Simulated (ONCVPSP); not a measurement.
Which change was made? (U, ONCV)

U, optimised norm-conserving Vanderbilt (ONCV), made with ONCVPSP 4.0.1 (PBE, fully relativistic). Core [Xe] 4f14 5d10, reference 5f3 6s2 6p6 6d1 7s1 7p1. Waves: 6s+7s: rc 2.55 bohr, ncon 3, nbas 7, qcut 4.6 1/bohr, 2 projectors; 6p+7p: rc 2.75 bohr, ncon 3, nbas 6, qcut 4.1 1/bohr, 2 projectors; 6d: rc 2.95 bohr, ncon 4, nbas 8, qcut 2.9 1/bohr, 3 projectors, debl 0.5 Ha; 5f: rc 2.05 bohr, ncon 4, nbas 9, qcut 6.7 1/bohr, local. Local part: the f channel. Core correction: none.

Open shells are filled in proportion to 2j + 1.

Cutoffs, loose and tight: the cutoffs (Ha) at which the residual kinetic energy of the hardest occupied pseudo-wave falls to 1 and 0.1 mHa per electron. They do not see the model core or the augmentation charge, which bear on the density cutoff. Test errors are all-electron minus pseudo excitation energies from the reference, over the configurations 5f3 6s2 6p6 6d1 7s2 7p0; 5f3 6s2 6p6 6d1 7s1 7p0; 5f3 6s2 6p6 6d1 7s0 7p0; 5f3 6s2 6p6 6d1 7s1.5 7p0; variants that change the core or the reference have their own tests. The largest error is taken over the tests solved by every variant that gives reliable tests at all, those not shown here included: 5f3 6s2 6p6 6d1 7s0 7p0; 5f3 6s2 6p6 6d1 7s1 7p0; 5f3 6s2 6p6 6d1 7s1.5 7p0.

The base gives: outcome: generated, misses its reference levels by 0.48 eV; cutoff, loose: 24 Ha; cutoff, tight: 76 Ha; bound ghosts: s, p3/2, p1/2, d3/2; GHOST(+) flags above zero: d5/2, d3/2; largest test error (meV): -1.4.

Q: After one change the result is: outcome: generated, misses its reference levels by 0.48 eV; cutoff, loose: 24 Ha; cutoff, tight: 76 Ha; bound ghosts: s, p3/2, p1/2; GHOST(+) flags above zero: d5/2; largest test error (meV): -9.7. Which change was it?
A. d: rc 2.16
B. d: rc 4.3
C. d: rc 2.42

A: B. The others give: d: rc 2.42 → outcome: generated, misses its reference levels by 0.48 eV; cutoff, loose: 24 Ha; cutoff, tight: 76 Ha; bound ghosts: s, p3/2, d5/2, p1/2; GHOST(+) flags above zero: d5/2, d3/2; largest test error (meV): -1.4 | d: rc 2.16 → outcome: generated, misses its reference levels by 0.48 eV; cutoff, loose: 24 Ha; cutoff, tight: 76 Ha; bound ghosts: s, p3/2, d5/2, p1/2, d3/2; GHOST(+) flags above zero: d5/2, d3/2; largest test error (meV): -1.4.

Time and hardware: 4 timed runs behind this took 8.9 to 10 s of wall time each, on one thread (processor not recorded).
